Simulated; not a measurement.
Values are calculated unless marked as measured or tabulated.
Lu0.5+, 70.5 electrons, occupied as [Xe] 4f14 5d1.5 6s1 (fractional occupations, a model configuration). Level of theory: scalar-relativistic Kohn-Sham, PBE, spin-unpolarised, spherical densities, finite nucleus; Fermi nuclear charge, rms radius 5.37 fm (a radial shooting solver on a logarithmic mesh with Libxc functionals).

X-ray form factor f0, the Fourier transform of the density (f0(0) = 70.5):

sin(theta)/lambda (1/angstrom)  f0 (electrons)
0.05                                    69.432
0.1                                     66.814
0.15                                    63.556
0.2                                     60.097
0.25                                    56.590
0.3                                     53.142
0.4                                     46.756
0.5                                     41.287
0.6                                     36.667
0.8                                     29.335
1                                       23.968
1.25                                    19.494
1.5                                     16.726
2                                       13.218

The calculation behind this took 0.17 s of wall time on one thread (processor not recorded).
